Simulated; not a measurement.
`C[SiH2][SnH3]` + `CCO` → `CCO[SiH2]C` + `[SnH4]`  (cleavage of the Si–Sn bond)

Program: an electronic-structure code. Geometries: PBE0-D4/def2-TZVP. ΔE: electronic, gas phase. CCSD(T)/CBS adds triple-zeta CCSD(T) − MP2 to the extrapolated MP2 energy (def2 sets, frozen cores). Functionals use def2-TZVPP. def2 core potentials past Kr. For Sn outer-core shells are correlated without core-valence functions, which leaves a few kJ/mol of doubt a bond. One conformer a species, not always the lowest.

`C[SiH2][SnH3]`:

```xyz
11

C    -0.611   -1.714    0.027
Si    0.733   -0.453    0.382
Sn    0.012    1.907   -0.310
H    -0.288   -2.713    0.327
H    -0.850   -1.737   -1.038
H    -1.524   -1.472    0.575
H     1.979   -0.804   -0.356
H     1.061   -0.442    1.835
H    -1.400    2.388    0.527
H    -0.339    1.976   -1.983
H     1.227    3.064    0.013
```

`CCO`:

Cartesian coordinates in Å:
```
C 0.015 0.484 -0.774
C -0.142 0.024 0.659
O -0.226 -1.381 0.779
H 0.027 1.575 -0.833
H -0.806 0.112 -1.390
H 0.955 0.121 -1.203
H -1.074 0.409 1.079
H 0.677 0.420 1.276
H 0.574 -1.763 0.408
```

`CCO[SiH2]C`:

Z-matrix (Å, degrees):
```
C
C 1 1.512
H 1 1.092 2 111.2
H 1 1.092 2 110.4 3 120.1
H 1 1.093 2 110.4 3 -120.0
O 2 1.413 1 111.8 3 -62.7
H 2 1.094 1 110.2 3 178.4
H 2 1.099 1 110.3 3 60.5
Si 6 1.645 2 123.9 1 89.6
C 9 1.856 6 107.4 2 172.9
H 9 1.493 6 109.2 2 51.7
H 9 1.493 6 111.1 2 -66.2
H 10 1.092 9 110.8 6 -60.1
H 10 1.092 9 110.6 6 60.1
H 10 1.093 9 110.4 6 179.9
```

`[SnH4]`:

Cartesian coordinates in Å:
```
Sn 0.000 0.000 0.000
H -0.795 0.482 1.428
H -1.150 -0.266 -1.228
H 0.865 -1.439 0.289
H 1.081 1.223 -0.489
```

```tsv
level	ΔE (eV)
PBE0-D4	-0.58
ωB97X-V	-0.74
```

What does CCSD(T)/CBS give? (An estimate is asked.)

The program gave: -0.67 eV. The listed levels differ from it by 0.09, -0.07 eV.

Largest T1 diagnostic among the species: 0.013.

In def2-TZVPP, CCSD(T) changes the Hartree–Fock value by +0.18 eV (the triples alone add +0.02 eV) and MP2 changes it by +0.18 eV. From PBE to PBE0 (25 % exact exchange), in def2-TZVPP and without D4, ΔE moves by −0.06 eV.

CCSD(T)/CBS has its own doubt, a few kJ/mol and more with outer-core shells, so smaller differences from it don't rank the levels.

Wall times of runs on species here (5 to 15 atoms): PBE0-D4/def2-TZVPP single point (4 runs), 0.6 to 6.5 s each on 2 to 4 threads, plus one NVIDIA H100 GPU for one of the runs; wB97X-V/def2-TZVPP single point (4 runs), 2.5 to 7 s each on 2 to 4 threads, plus one NVIDIA H100 GPU for one of the runs; CCSD(T)/def2-TZVPP single point (4 runs), 4.3 to 99 s each on 2 to 4 threads, plus one NVIDIA H100 GPU for one of the runs; PBE0-D4/def2-TZVP vibrational analysis (3 runs), 22 to 95 s each on 2 to 4 threads. They ran on AMD EPYC 7R13 or Arm Neoverse V2 (where recorded). Some hosts and some GPUs were shared with other jobs. The program was a development build.
